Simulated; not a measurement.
Reactions of `[OH][Ga]([Br])[O][SiH3]`.

Program: an electronic-structure code. Geometries: PBE0-D4/def2-TZVP. ΔE: electronic, gas phase. CBS: MP2 limit from def2 TZ/QZ plus the TZ coupled-cluster correction, frozen cores. This one scheme is used for every species, atoms too. DFT in def2-TZVPP. Open shells (•) are unrestricted, without spin–orbit coupling. Spin–orbit coupling would lower the free atoms: a little for O, Si; clearly for Br, Ga. Bonds to Br, Ga, Se are less sure, by a few kJ/mol each and by 10 to 20 or more in all where they break to atoms, as the def2 sets lack core-valence functions. Scalar relativity is left out up to krypton. One conformer a species, not always the lowest.

| reaction | HF/CBS(def2) (kcal/mol) | ωB97X-V (kcal/mol) | ωB97M-V (kcal/mol) | CCSD(T)/CBS(def2) (kcal/mol) |
| --- | --- | --- | --- | --- |
| `[OH][Ga]([Br])[O][SiH3]` + HCl → `[OH][Ga]([Cl])[O][SiH3]` + HBr | 2.4 | 2.5 | 2.6 | 3.1 |
| `[OH][Ga]([Br])[O][SiH3]` + H₂ → `[SiH3][O][GaH][Br]` + H₂O | 4.4 | 6.6 | 5.9 | 6.6 |
| `[OH][Ga]([Br])[O][SiH3]` + `[AlH2][SH]` → `[SiH3][AlH][SH]` + `[OH][Ga]([OH])[Br]` | 28.7 | 21.3 | 22.5 | 21.5 |
| `[OH][Ga]([Br])[O][SiH3]` + H₂O → `[OH][Ga]([OH])[O][SiH3]` + HBr | 17.5 | 16.2 | 16.9 | 17.1 |
| `[OH][Ga]([Br])[O][SiH3]` + H–F → `[OH][Ga]([F])[Br]` + `O[SiH3]` | -3.7 | -2.9 | -2.7 | -0.1 |
| `[OH][Ga]([Br])[O][SiH3]` → Br• + Ga• + 4 H• + 2 O• + Si• | 508.9 | 711.8 | 705.6 | 716.0 |
| `[OH][Ga]([Br])[O][SiH3]` → `[OH][Ga]([OH])[Br]` + `[SiH2]` | 81.0 | 82.1 | 78.4 | 80.0 |
| `[OH][Ga]([Br])[O][SiH3]` + `C#C[SeH]` → `C#C[Se][SiH3]` + `[OH][Ga]([OH])[Br]` | 13.9 | 8.6 | 8.4 | 8.0 |
| `[OH][Ga]([Br])[O][SiH3]` → Br• + `[OH][Ga][O][SiH3]`• | 69.6 | 93.9 | 91.4 | 97.5 |
| `[OH][Ga]([Br])[O][SiH3]` + HCl → `[OH][Ga]([Cl])[Br]` + `O[SiH3]` | -10.8 | -10.3 | -10.9 | -9.5 |

Largest T1 diagnostic: 0.016, for `[OH][Ga][O][SiH3]`•.

Wall-clock times of runs on species here (2 to 10 atoms): PBE0-D4/def2-TZVPP single point (19 runs), 0.05 to 8.5 s each on 2 to 4 threads; wB97X-V/def2-TZVPP single point (19 runs), 0.15 to 17 s each on 2 to 4 threads; wB97M-V/def2-TZVPP single point (19 runs), 0.15 to 23 s each on 2 to 4 threads; PBE0-D4/def2-TZVP vibrational analysis (16 runs), 0.15 s to 2.9 min each on 2 to 4 threads, plus one NVIDIA H100 GPU for one of the runs. They ran on various AMD EPYC and Arm Neoverse processors (where recorded). Some hosts and some GPUs were shared, and the program was a development build.
